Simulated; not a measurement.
`BNC[TeH]` + `N[AsH2]` → `N[AsH][TeH]` + `BNC`  (ligand exchange at a Te–C bond)

Computed with an electronic-structure code on PBE0-D4/def2-TZVP structures; ΔE is electronic, products minus reactants. CBS: MP2 limit from def2 TZ/QZ plus the TZ coupled-cluster correction, frozen cores. DFT in def2-TZVPP. B3LYP here is the variant with VWN-RPA as its local correlation; programs differ in this. Elements past krypton have def2 core potentials. For As, Te outer-core shells are correlated without core-valence functions, which leaves a few kJ/mol of doubt a bond. Scalar relativity is left out up to krypton. Each species was taken in one conformer, which may not be the lowest.

`BNC[TeH]`:

Z-matrix (Å, degrees):
```
C
N 1 1.428
Te 1 2.173 2 114.4
H 1 1.092 2 112.5 3 117.8
H 1 1.087 2 109.7 3 -120.8
B 2 1.388 1 126.0 3 115.3
H 2 1.009 1 114.0 3 -61.9
H 3 1.657 1 92.5 2 -64.4
H 6 1.198 2 118.7 1 0.6
H 6 1.195 2 118.7 1 -179.6
```

`N[AsH2]`:

Cartesian coordinates in Å:
```
N 0.333 0.520 0.732
As -0.972 -0.198 -0.372
H 1.276 0.225 0.519
H 0.295 1.530 0.715
H -0.758 -1.641 0.068
H -0.174 -0.436 -1.662
```

`N[AsH][TeH]`:

Cartesian coordinates in Å:
```
N 0.762 -1.111 -0.480
As -0.344 0.197 -1.153
Te -1.883 0.966 0.816
H 0.297 -2.009 -0.450
H 1.156 -0.917 0.431
H 0.652 1.319 -0.907
H -0.639 1.555 1.744
```

`BNC`:

Cartesian coordinates in Å:
```
B -1.176 0.399 -0.664
N -0.344 -0.378 0.121
C 1.041 -0.119 0.438
H -0.742 1.404 -1.151
H -2.307 0.044 -0.832
H -0.705 -1.224 0.533
H 1.347 0.809 -0.044
H 1.193 -0.012 1.517
H 1.693 -0.922 0.082
```

| level | ΔE (kcal/mol) | difference from CCSD(T)/CBS |
| --- | --- | --- |
| PBE-D4 | -25.5 | -2.0 |
| r2SCAN-D4 | -25.4 | -1.9 |
| PBE0-D4 | -25.3 | -1.8 |
| B3LYP-D4 | -25.2 | -1.7 |
| ωB97X-V | -23.4 | 0.1 |
| ωB97M-V | -23.9 | -0.4 |
| B2PLYP | -24.5 | -1.0 |
| PBE | -25.6 | -2.1 |
| r2SCAN | -25.4 | -1.9 |
| PBE0 | -25.5 | -2.0 |
| B3LYP | -25.4 | -1.9 |
| HF/def2-TZVPP | -24.9 | -1.4 |
| MP2/def2-TZVPP | -22.8 | 0.7 |
| SCS-MP2/def2-TZVPP | -22.4 | 1.1 |
| CCSD/def2-TZVPP | -22.1 | 1.4 |
| CCSD(T)/def2-TZVPP | -22.0 | 1.5 |
| HF/def2-QZVPP | -24.8 | -1.3 |
| MP2/def2-QZVPP | -23.6 | -0.1 |
| SCS-MP2/def2-QZVPP | -23.1 | 0.4 |
| HF/CBS(def2) | -24.8 | -1.3 |
| MP2/CBS(def2) | -24.2 | -0.7 |
| CCSD/CBS(def2) | -23.6 | -0.1 |
| CCSD(T)/CBS | -23.5 | 0 |

Largest T1 diagnostic among the species: 0.012.

In def2-TZVPP, CCSD(T) changes the Hartree–Fock value by +2.9 kcal/mol (the triples alone add +0.1 kcal/mol) and MP2 changes it by +2.1 kcal/mol.

CCSD(T)/CBS has its own doubt, a few kJ/mol and more with outer-core shells, so smaller differences from it don't rank the levels.

Wall times of runs on species here (6 to 10 atoms): PBE-D4/def2-TZVPP single point (4 runs), 0.9 to 3.2 s each; B3LYP-D4/def2-TZVPP single point (4 runs), 1.1 to 6 s each; B97M-V/def2-TZVPP single point (3 runs), 2.5 to 14 s each; wB97M-V/def2-TZVPP single point (4 runs), 3 to 16 s each; PBE0-D4/def2-TZVP relaxation (4 runs), 4.7 to 47 s each; CCSD(T)/def2-TZVPP single point (4 runs), 10 s to 2.5 min each. They ran on 2 to 4 threads of various Arm Neoverse and Intel Xeon processors. The hosts were shared, and the program was a development build.
